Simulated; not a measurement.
S4+, configuration [Ne] 3s1.75 4f0.25 (fractional occupations, a model configuration).

Calculated with a radial shooting solver on a logarithmic mesh with Libxc functionals: non-relativistic Kohn-Sham, PBEsol, spin-polarised, spherical densities, point nucleus; open shells are filled with parallel spins first.

Energy parts (eV):
total: -10683.314
kinetic: 10670.539
electron-nucleus: -24703.412
Hartree: 3977.880
exchange-correlation: -628.321

Orbitals (lengths in bohr, moments of r in powers of bohr; r(max) is where P^2 peaks):
orbital  occ.  eigenvalue (eV)    <r^2>      <r>   r(max)      <r^4>
1s up       1        -2458.666  0.01275  0.09739  0.06378  0.0004188
1s down     1        -2458.597  0.01275  0.09739  0.06378  0.0004188
2s up       1        -272.2448   0.2731   0.4794   0.3897     0.1345
2s down     1        -272.1568   0.2729   0.4793   0.3897     0.1342
2p up       3        -218.8798   0.2414   0.4400   0.3253     0.1244
2p down     3        -218.7914   0.2412   0.4399   0.3253     0.1240
3s up       1         -67.6922    2.432    1.461    1.308      9.021
3s down  0.75         -66.9459    2.429    1.460    1.306      9.007
4f up    0.25         -17.0966    15.38    3.702    3.274      357.0

The highest occupied level is 4f up at -17.097 eV. The electron density at the nucleus is 2673 e/bohr^3. Summed over all electrons, <r^2> = 10.12 bohr^2, which gives a Langevin (diamagnetic) susceptibility term of -8.01 x 10^-6 cm^3/mol. Spin moment in Bohr magnetons: 0.5. The spin density at the nucleus is 3.214 e/bohr^3 (1s 0.038, 2s -0.008, 3s 3.183), a Fermi contact field of 168 T. The density falls to 0.001 e/bohr^3 at r = 3.06 bohr. Virial ratio -V/T = 2.00120.

Run time: the run behind this took 0.14 s of wall time on one thread (processor not recorded).
